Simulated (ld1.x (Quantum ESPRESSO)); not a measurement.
LDA (PZ) TM dataset for neptunium (Np), scalar-relativistic all-electron reference.

```
Element                 : Np (Z = 93)
Generator               : ld1.x (Quantum ESPRESSO) 7.5
Type                    : norm-conserving Troullier–Martins (Kleinman–Bylander form)
Functional              : LDA (PZ)
Relativity              : scalar-relativistic
Frozen core             : [Xe] 4f14 5d10
Valence charge          : 15
Reference configuration : 5f4 6s2 6p6 6d1 7s2 7p0
Partial waves           : 6s (bound): rc 2.40 bohr; 6d (bound): rc 3.50 bohr; 5f (bound): rc 1.80 bohr; 6p (bound): rc 2.40 bohr
Local potential         : the p channel
Core correction         : none
```

Occupied shells without a wave of their own: 7s. They enter only through the test configuration that unscreens the potential.

All-electron outer shells of the reference configuration (LDA (PZ), scalar-relativistic, ld1.x):

```json
{"shell": "5p", "level (eV)": "-217.31", "outermost node (bohr)": "0.40", "outermost maximum (bohr)": "0.69"}
{"shell": "5d", "level (eV)": "-104.67", "outermost node (bohr)": "0.42", "outermost maximum (bohr)": "0.78"}
{"shell": "6s", "level (eV)": "-50.18", "outermost node (bohr)": "0.76", "outermost maximum (bohr)": "1.31"}
{"shell": "6p", "level (eV)": "-24.13", "outermost node (bohr)": "0.87", "outermost maximum (bohr)": "1.58"}
{"shell": "7s", "level (eV)": "-4.48", "outermost node (bohr)": "1.71", "outermost maximum (bohr)": "3.38"}
{"shell": "5f", "level (eV)": "-4.41", "outermost node (bohr)": "0.43", "outermost maximum (bohr)": "1.02"}
{"shell": "6d", "level (eV)": "-2.42", "outermost node (bohr)": "1.05", "outermost maximum (bohr)": "2.38"}
{"shell": "7p", "level (eV)": "-1.21", "outermost node (bohr)": "2.17", "outermost maximum (bohr)": "4.92"}
```

Is a potential produced?

No. ld1.x (Quantum ESPRESSO) 7.5 stopped with "run_pseudo: Errors in PS-KS equation": the pseudo-atom solver did not find the valence states with the expected number of nodes, which is the usual sign of a ghost state. Before that it printed "Warning: n=4, l=3 expected 0 nodes, found 1".

Run time: the calculation behind this lasted 0.98 s of wall time on one thread (processor not recorded).
